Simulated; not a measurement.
`[CH3][GeH]([NH2])[SiH3]` + H–F → `[CH3][GeH]([F])[SiH3]` + NH₃  (ligand exchange at a Ge–N bond)

Isolated molecules relaxed with PBE0-D4/def2-TZVP; ΔE leaves out vibrations. CBS: MP2 limit from def2 TZ/QZ plus the TZ coupled-cluster correction, frozen cores. This one scheme is used for every species. DFT in def2-TZVPP. B3LYP here is the variant with VWN-RPA as its local correlation; programs differ in this. For Ge outer-core shells are correlated without core-valence functions, which leaves a few kJ/mol of doubt a bond. Scalar relativity is left out up to krypton. Each species was taken in one conformer, which may not be the lowest.

```csv
level,ΔE (kcal/mol),difference from CCSD(T)/CBS
revPBE-D4,-14.2,-0.2
BLYP-D4,-16.7,-2.7
B97M-V,-18.1,-4.1
PBE0-D4,-14.5,-0.5
r2SCAN0-D4,-15.5,-1.5
ωB97X-V,-16.7,-2.7
B2PLYP,-16.5,-2.5
PBE-QIDH,-14.2,-0.2
PBE,-16.0,-2.0
BLYP,-18.8,-4.8
PBE0,-15.4,-1.4
B3LYP,-18.1,-4.1
r2SCANh,-16.4,-2.4
LC-ωPBE,-16.4,-2.4
RPA@PBE/def2-TZVPP,-14.1,-0.1
SCS-MP2/def2-QZVPP,-14.8,-0.8
CCSD(T)/CBS,-14.0,0
```

Q: What do rigid-rotor, harmonic-oscillator terms from PBE0-D4/def2-TZVP frequencies (298.15 K, 1 bar) make of the CCSD(T)/CBS value? (Estimate.)

A: Computed: ΔZPE = +0.9 kcal/mol, ΔH = -13.3 kcal/mol, ΔS = 6 J/(mol·K), ΔG = -13.7 kcal/mol.

Largest T1 diagnostic among the species: 0.012.

In def2-TZVPP, CCSD(T) changes the Hartree–Fock value by +5.4 kcal/mol (the triples alone add +0.6 kcal/mol) and MP2 changes it by +6.3 kcal/mol. The D4 term adds +1.7 kcal/mol with B3LYP and +0.9 kcal/mol with PBE0; it sums over pairs of atoms, weighted by their polarisabilities, and B3LYP, whose exchange is more repulsive, gets the larger term. At CCSD(T), def2-SVP lies −2.5 kcal/mol from the extrapolated value and def2-TZVPP +0.1 kcal/mol.

CCSD(T)/CBS has its own doubt, a few kJ/mol and more with outer-core shells, so smaller differences from it don't rank the levels.

Wall times of runs on species here (2 to 13 atoms): BLYP-D4/def2-TZVPP single point (4 runs), 0.15 to 3.4 s each; LC-wPBE/def2-TZVPP single point (2 runs), 0.75 to 3.5 s each; r2SCAN0-D4/def2-TZVPP single point (4 runs), 0.45 to 8 s each; wB97X-V/def2-TZVPP single point (4 runs), 0.4 to 12 s each; PBE0-D4/def2-TZVP relaxation (4 runs), 0.76 to 45 s each; CCSD(T)/def2-TZVPP single point (4 runs), 0.25 s to 5.5 min each. They ran on 2 to 4 threads of AMD EPYC 7R13 or Arm Neoverse V1 (where recorded). Some hosts were shared, so the times are rough. The program was a development build.
